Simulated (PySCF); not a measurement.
# Ionisation energy of Pa⁷⁶⁺ by level of theory

Pa⁷⁶⁺ [Ne] 3s2 3p3 (4S) → Pa⁷⁷⁺ [Ne] 3s2 3p2 (3P), as a difference of total energies. All numbers are calculated (PySCF 2.14, scalar relativity by spin-free X2C-1e, in an even-tempered Gaussian basis (16 s from 27 bohr⁻², ratio 2.5; 13 p from 35 bohr⁻², ratio 2.5; 4 d from 130 bohr⁻², ratio 2.7; 4 f from 200 bohr⁻², ratio 2.7)). Correlated levels: outer shells: 1s2 frozen; virtual orbitals above 40 to 60 times the deepest correlated orbital energy dropped. The calculations carry no spin-orbit coupling.

| method | ionisation energy (eV) |
| --- | --- |
| UHF | 10269.3 |
| MP2 (outer shells) | 10270.1 |
| SCS-MP2 (outer shells) | 10269.8 |
| CCSD (outer shells) | 10270.1 |
| CCSD(T) (outer shells) | 10270.1 |

Spin-orbit coupling is strong in these open shells (close to jj coupling). The scalar numbers leave it out and a first-order estimate fails, so it can dominate the gap to the real levels.

The ground level that NIST lists for one species does not belong to the high-spin term computed here, so part of any gap is the choice of state.

Breit and QED terms and the two-electron picture change are absent.

For comparison: 9950 ± 110 eV (theoretical estimate listed by NIST; NIST Atomic Spectra Database, ionization energies).
